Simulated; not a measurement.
The numbers below are computed, except where a source is named.
All-electron atom: Sm2+ in [Xe] 4f6 (the NIST ground configuration).

Code: a radial shooting solver on a logarithmic mesh with Libxc functionals. Model: Dirac Kohn-Sham, PW91, spin-unpolarised, spherical densities, point nucleus; open shells fill j = l - 1/2 first.

Energy parts (eV):
part                      energy
total                 -283956.16
kinetic                307932.63
electron-nucleus      -695005.86
Hartree                109576.49
exchange-correlation    -6459.42

Orbitals (lengths in bohr, moments of r in powers of bohr):
1s1/2: occ. 2; eigenvalue (eV) -46651.47; <r> 0.02274; <1/r> 68.84
2s1/2: occ. 2; eigenvalue (eV) -7630.380; <r> 0.09648; <1/r> 16.36
2p1/2: occ. 2; eigenvalue (eV) -7233.190; <r> 0.08072; <1/r> 16.34
2p3/2: occ. 4; eigenvalue (eV) -6630.107; <r> 0.08735; <1/r> 14.56
3s1/2: occ. 2; eigenvalue (eV) -1681.608; <r> 0.2545; <1/r> 5.945
3p1/2: occ. 2; eigenvalue (eV) -1510.723; <r> 0.2442; <1/r> 5.860
3p3/2: occ. 4; eigenvalue (eV) -1388.617; <r> 0.2569; <1/r> 5.412
3d3/2: occ. 4; eigenvalue (eV) -1092.286; <r> 0.2286; <1/r> 5.286
3d5/2: occ. 6; eigenvalue (eV) -1065.766; <r> 0.2326; <1/r> 5.174
4s1/2: occ. 2; eigenvalue (eV) -344.4935; <r> 0.5792; <1/r> 2.476
4p1/2: occ. 2; eigenvalue (eV) -279.0003; <r> 0.5934; <1/r> 2.370
4p3/2: occ. 4; eigenvalue (eV) -252.2008; <r> 0.6224; <1/r> 2.219
4d3/2: occ. 4; eigenvalue (eV) -144.4674; <r> 0.6652; <1/r> 1.998
4d5/2: occ. 6; eigenvalue (eV) -139.6843; <r> 0.6756; <1/r> 1.961
4f5/2: occ. 6; eigenvalue (eV) -15.8918; <r> 0.9890; <1/r> 1.370
4f7/2: occ. 0; eigenvalue (eV) -15.3500; <r> 1.006; <1/r> 1.352
5s1/2: occ. 2; eigenvalue (eV) -56.5735; <r> 1.409; <1/r> 0.9436
5p1/2: occ. 2; eigenvalue (eV) -39.0306; <r> 1.586; <1/r> 0.8290
5p3/2: occ. 4; eigenvalue (eV) -35.4655; <r> 1.677; <1/r> 0.7764
5d3/2: occ. 0; eigenvalue (eV) -13.8589; <r> 2.537; <1/r> 0.5053
5d5/2: occ. 0; eigenvalue (eV) -13.5835; <r> 2.584; <1/r> 0.4951
6s1/2: occ. 0; eigenvalue (eV) -13.9667; <r> 3.560; <1/r> 0.3549

The highest occupied level is 4f5/2 at -15.892 eV. For comparison, the ionisation energy in NIST's Atomic Spectra Database is 23.6 eV (semi-empirical). In exact Kohn-Sham theory the highest level is minus the ionisation energy, but local and semilocal functionals leave it too shallow, through self-interaction and a potential that decays too fast; potentials with the right tail come closer.

Beside tabulated values, note that spin-unpolarised runs miss the spin-polarisation part of the exchange energy of open shells.

The run behind this took 0.24 s on one thread (processor not recorded).
